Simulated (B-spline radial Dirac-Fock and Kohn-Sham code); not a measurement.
Kohn-Sham estimates against Dirac-Fock for the levels of Rf⁷²⁺

System: rutherfordium as Rf⁷²⁺, [Ar] 3d10 4s2 4p2 (predicted ground configuration).

The density-functional columns are spherical, spin-unpolarised Dirac-Kohn-Sham results without Breit or QED terms: −ε is minus the orbital energy of the initial state and ΔSCF the difference of two total energies. The reference in the last column comes from Dirac-Fock (average of configuration) total-energy differences with a finite nucleus, the Breit interaction including its frequency dependence, and self-energy and vacuum-polarisation corrections. All numbers are from an atomic code on a B-spline grid, in eV; a selection of levels is shown. The Kohn-Sham columns are given as differences from the reference. For the 1s level of heavy atoms much of the gap between ΔSCF and the reference is the Breit and QED part, -1144.1 eV here; for other levels the error of the functional can be larger.

```
level  LDA −ε − DF  LDA ΔSCF − DF  Dirac-Fock
   1s       +152.7        +1160.6    161830.1
   2s       -217.9          +17.3     35914.5
2p1/2       -109.9         +191.3     34930.9
2p3/2       -191.9          +32.2     27797.9
   3s       -152.2          -56.9     12867.6
3p1/2       -113.7          -11.2     12430.3
3p3/2       -118.0          -30.4     10648.9
3d3/2        -87.5          +14.5     10016.9
3d5/2        -93.0           +4.5      9683.7
   4s        -27.9          +20.7      6291.9
   4p        -31.2          +14.9      5693.0
```

Values without a named source are computed, but for edge energies of neutral atoms, which are taken from tables.
